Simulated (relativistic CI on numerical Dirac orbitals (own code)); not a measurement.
Level scheme of Cm⁶⁰⁺

Computed by Dirac-Coulomb-Breit CI, KLI orbitals optimised for each configuration, model QED, unscaled Slater integrals (own radial code, finite nucleus).

CI space (outside the closed core [Ar] 3d10): 4s²4p⁶, 4s²4p⁵4d, 4s²4p⁵4f, 4s4p⁶4d, 4s4p⁶4f, 4p⁶4d4f, 4s²4p⁵5s, 4p⁶4d², 4p⁵4d³, 4p⁵4d²4f, 4p⁵4d²5s, 4p⁶4f², 4p⁵4d4f², 4p⁵4f³, 4p⁵4f²5s. Double excitations out of closed p, d and f shells are left out; levels of such configurations are missing from the list, as are those of other unlisted configurations, and high levels can miss mixing partners.

```
No.  Configuration  Term  J  E (10³ cm⁻¹)    %  Next component (%)  Landé g
  1         4s²4p⁶    ¹S  0           0.0  100                             
  2       4s²4p⁵4d   ³P°  0        1844.9  100                             
  3       4s²4p⁵4d   ³P°  1        1913.9   65              33 ³D°    1.150
  4       4s²4p⁵4d   ³F°  3        1933.9   55              38 ¹F°    1.060
  5       4s²4p⁵4d   ³D°  2        1952.0   53              19 ³F°    1.064
  6       4s²4p⁵4d   ³F°  4        2505.3  100                        1.241
  7       4s²4p⁵4d   ¹D°  2        2535.8   47              43 ³P°    1.200
  8       4s²4p⁵4d   ³D°  3        2598.3   70              28 ¹F°    1.226
  9       4s²4p⁵4d   ¹P°  1        2806.2   56              23 ³D°    0.989
 10       4s²4p⁵4f    ³D  1        4758.6   99        1 4s4p⁶4d ³D    0.492
 11       4s²4p⁵4f    ³D  2        4828.3   61               38 ³F    0.968
 12       4s²4p⁵4f    ³G  4        4831.2   55               41 ¹G    1.028
 13       4s²4p⁵4f    ³F  3        4870.8   52               23 ³G    0.996
 14       4s²4p⁵4d   ³F°  2        4984.8   74              21 ¹D°    0.758
 15       4s²4p⁵4f    ³G  5        4989.9  100                        1.192
 16       4s²4p⁵4f    ¹F  3        5025.2   46               41 ³D    1.129
 17       4s²4p⁵4f    ³F  4        5070.5   70               25 ¹G    1.170
 18       4s²4p⁵4f    ¹D  2        5079.6   64               18 ³D    0.964
 19       4s²4p⁵4d   ³D°  1        5213.9   44              42 ¹P°    0.834
 20       4s²4p⁵4d   ³P°  2        5609.1   46              37 ³D°    1.274
 21       4s²4p⁵4d   ³F°  3        5639.2   43              34 ¹F°    1.102
 22        4s4p⁶4d    ³D  1        6496.7   99       1 4s²4p⁵4f ³D    0.490
 23        4s4p⁶4d    ³D  2        6532.9   69               31 ¹D    1.103
 24        4s4p⁶4d    ³D  3        7088.2   98       1 4s²4p⁵4f ³F    1.320
 25        4s4p⁶4d    ¹D  2        7187.4   69               30 ³D    1.042
 26       4s²4p⁵4f    ³G  3        7899.8   73               19 ¹F    0.818
 27       4s²4p⁵4f    ³F  2        7979.8   44               35 ¹D    0.880
 28       4s²4p⁵4f    ³D  3        8103.2   52               30 ³F    1.194
 29       4s²4p⁵4f    ³G  4        8107.6   41               34 ¹G    1.076
 30        4s4p⁶4f   ³F°  2        9396.0  100                        0.658
```

Energies count from the lowest computed level; ° marks odd parity.

The mean weight of the leading LS term, summed over parents, in these 30 levels is 68 %, and that of the leading jj configuration (from the same eigenvectors) 99 %, so jj coupling describes them better and the LS labels are nominal.

At this charge energies of transitions that change n are usually good to better than 1 %, and those within a shell (Δn = 0) to a few per cent.

LS names give the leading component of a level, which can be under half, so a name can repeat, a term be missing and a line seem to break the LS rules.

Cost: the run behind this took 1.3 s of wall time on one thread of Arm Neoverse V1. The host was shared with other jobs, which can slow a run.
